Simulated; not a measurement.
Results of a calculation; reference values are marked as such.
Mean orbital radii <r> (bohr) of the protactinium ion Pa+, [Rn] 5f2 7s2, at several levels of relativity; Dirac values are averaged over j with weights 2j + 1. Spin-unpolarised spherical Kohn-Sham, LDA (Slater exchange, Perdew-Wang correlation), point nucleus unless stated (finite: rms radius 5.6995 fm), a radial shooting solver on a logarithmic mesh with Libxc functionals. A level marked "c x" has the speed of light scaled by that factor and shares open shells by 2j + 1; other Dirac levels either fill j = l - 1/2 first or share by 2j + 1.

| shell | non-rel. | Dirac, 2j+1 shares | Dirac, 2j+1 shares, finite nucleus | Dirac, c x 5 | change of magnitude, last against first (%) |
|---|---|---|---|---|---|
| 4p | 0.3711 | 0.3487 | 0.3487 | 0.3702 | -0.23 |
| 4d | 0.3678 | 0.3647 | 0.3646 | 0.3677 | -0.04 |
| 4f | 0.3561 | 0.3629 | 0.3628 | 0.3563 | +0.06 |
| 5s | 0.7709 | 0.6822 | 0.6827 | 0.7678 | -0.41 |
| 5p | 0.8055 | 0.7644 | 0.7644 | 0.8039 | -0.19 |
| 5d | 0.9017 | 0.9089 | 0.9089 | 0.9018 | +0.02 |
| 6s | 1.709 | 1.508 | 1.509 | 1.702 | -0.41 |
| 6p | 1.916 | 1.843 | 1.842 | 1.914 | -0.14 |
| 5f | 1.354 | 1.563 | 1.562 | 1.360 | +0.42 |
| 6d (empty) | 2.742 | 2.940 | 2.939 | 2.749 | +0.24 |
| 7s | 4.152 | 3.736 | 3.739 | 4.139 | -0.32 |
| 7p (empty) | 4.922 | 4.843 | 4.842 | 4.920 | -0.05 |

Timing: 4 timed runs behind this needed 0.11 to 0.18 s of wall time each, on one thread (processor not recorded).
